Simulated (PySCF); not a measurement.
3,4-difluoro-2H-oxete (C3H2F2O), SMILES FC1=C(F)OC1.

Coordinates come from a B3LYP-D3(BJ)/def2-SVP optimisation.

The numbers are results of TDDFT-M06-2X/def2-SVPD run with PySCF, not measurements.

Vertical excitations. Gas-phase values at a fixed geometry. State labels are in the subgroup Cs.

Computed lowest excited states:
```tsv
state	symmetry	energy (eV)	λ (nm)	f	main pairs
S1	A"	5.89	210	0.016	HOMO→LUMO 76 %, HOMO→LUMO+2 14 %
S2	A"	6.40	194	0.000	HOMO→LUMO+1 53 %, HOMO→LUMO+2 20 %, HOMO→LUMO 12 %, HOMO→LUMO+5 8 %
S3	A"	7.01	177	0.004	HOMO→LUMO+2 52 %, HOMO→LUMO+1 36 %
S4	A'	7.17	173	0.124	HOMO→LUMO+3 94 %
S5	A'	8.04	154	0.042	HOMO→LUMO+4 96 %
S6	A"	8.05	154	0.002	HOMO→LUMO+5 75 %
S7	A"	8.65	143	0.008	HOMO→LUMO+6 55 %, HOMO→LUMO+7 38 %
S8	A"	8.98	138	0.003	HOMO→LUMO+7 55 %, HOMO→LUMO+6 40 %
S9	A"	9.29	133	0.007	HOMO→LUMO+11 29 %, HOMO→LUMO+12 19 %, HOMO→LUMO+10 13 %, HOMO−2→LUMO+3 9 %
S10	A"	9.41	132	0.000	HOMO−1→LUMO+1 32 %, HOMO−1→LUMO+2 23 %, HOMO−1→LUMO+5 16 %
T1	A'	4.70	264	0	HOMO→LUMO+3 84 %
T2	A"	5.71	217	0	HOMO→LUMO 68 %, HOMO→LUMO+2 17 %
T3	A"	6.26	198	0	HOMO→LUMO+1 50 %, HOMO→LUMO 16 %, HOMO→LUMO+2 15 %, HOMO→LUMO+5 9 %
T4	A"	7.00	177	0	HOMO→LUMO+2 51 %, HOMO→LUMO+1 35 %, HOMO→LUMO 9 %
```
Triplets are in the Tamm–Dancoff approximation, which puts them higher than full response would, so one can lie above its singlet here.
